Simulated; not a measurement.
Reactions of CH8BFSi2 (`BC(F)[SiH2][SiH3]`).

Program: an electronic-structure code. Geometries: PBE0-D4/def2-TZVP. ΔE: electronic, gas phase. CCSD(T)/CBS adds triple-zeta CCSD(T) − MP2 to the extrapolated MP2 energy (def2 sets, frozen cores). This one scheme is used for every species. For Ge outer-core shells are correlated without core-valence functions, which leaves a few kJ/mol of doubt a bond. Scalar relativity is left out up to krypton. One conformer a species, not always the lowest. Close contacts that the SMILES don't draw, and that count in the energies: Cl···B 2.15 Å in `BC(F)Cl`.

```tsv
reaction	MP2/CBS(def2) (kcal/mol)	CCSD(T)/CBS(def2) (kcal/mol)
`BC(F)[SiH2][SiH3]` + `SBCl` → `[SiH3][SiH2]BS` + `BC(F)Cl`	31.3	29.9
`BC(F)[SiH2][SiH3]` + H₂ → `BC(F)[SiH3]` + SiH₄	-4.4	-4.5
`BC(F)[SiH2][SiH3]` → `BC(F)[SiH3]` + `[SiH2]`	60.2	56.7
`BC(F)[SiH2][SiH3]` + `FCN[SiH2]F` → `F[SiH2]NC[SiH3]` + `BC(F)[SiH2]F`	-42.5	-39.3
`BC(F)[SiH2][SiH3]` → `BC(F)([SiH3])[SiH3]`	-3.1	-1.7
`BC(F)[SiH2][SiH3]` + H–F → `BC(F)F` + `[SiH3][SiH3]`	19.7	17.1
`BC(F)[SiH2][SiH3]` + `[F][GeH2][CH2][SiH3]` → `B[CH2][GeH2][F]` + `FC([SiH3])[SiH2][SiH3]`	3.5	3.2
`BC(F)[SiH2][SiH3]` → `BC([SiH3])[SiH2]F`	-70.2	-65.2
`BC(F)[SiH2][SiH3]` → `FC([SiH3])B[SiH3]`	3.3	3.4
`BC(F)[SiH2][SiH3]` + `CC(=N)N` → `BCC(=N)N` + `FC[SiH2][SiH3]`	3.4	3.3
```

Largest T1 diagnostic: 0.016, for `[SiH3][SiH2]BS`.

Wall-clock times of runs on species here: PBE0-D4/def2-TZVP vibrational analysis (12 runs), 0.15 s to 2.9 min each. They ran on 2 to 4 threads of Arm Neoverse V1 (where recorded). Some shared hosts; development build.
